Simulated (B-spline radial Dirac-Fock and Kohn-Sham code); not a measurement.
# Electron momentum distribution of Np⁴⁷⁺: Compton profiles

System: Np⁴⁷⁺ in the configuration [Kr] 4d10.

Calculated with a radial B-spline solver, using the impulse approximation on configuration-average Dirac-Fock orbitals. pz is in atomic units of momentum; subshell profiles are per electron, for a selection of subshells; open shells are spread over both j values by their weights.

| pz | J total | J 2p3/2 | J 3d5/2 | J 4s1/2 | J 4d5/2 |
| --- | --- | --- | --- | --- | --- |
| 3.1 | 1.703 | 0.0150 | 0.0244 | 0.0582 | 0.0514 |
| 4.6 | 1.529 | 0.0150 | 0.0244 | 0.0316 | 0.0489 |
| 6.8 | 1.195 | 0.0150 | 0.0242 | 0.0143 | 0.0379 |
| 9.9 | 0.7780 | 0.0147 | 0.0229 | 0.0125 | 0.0164 |
| 15 | 0.4462 | 0.0137 | 0.0176 | 0.00481 | 0.00326 |
| 21 | 0.2653 | 0.0115 | 0.00977 | 0.00138 | 0.00276 |
| 31 | 0.1169 | 0.00715 | 0.00262 | 0.000939 | 0.00109 |
| 46 | 0.04209 | 0.00270 | 0.000330 | 0.000120 | 0.000147 |
| 67 | 0.01484 | 0.000625 | 2.59e-05 | 4.17e-05 | 1.13e-05 |
| 99 | 0.004933 | 8.53e-05 | 1.23e-06 | 2.82e-05 | < 1e-6 |
| 140 | 0.001722 | 1.13e-05 | < 1e-6 | 1.11e-05 | < 1e-6 |

Question: What is the peak value J(0), and which subshell contributes most to it?

Answer: J(0) = 1.844. The 4d5/2 subshell gives the largest part, 17 %.

Mean momentum ⟨p⟩ by subshell (a.u.): 1s1/2 114, 2s1/2 40.4, 2p1/2 52.3, 2p3/2 41.9, 3s1/2 20.2, 3p1/2 24.0, 3p3/2 20.9, 3d3/2 25.0, 3d5/2 24.1, 4s1/2 11.8, 4p1/2 13.3, 4p3/2 12.2, 4d3/2 13.7, 4d5/2 13.4.
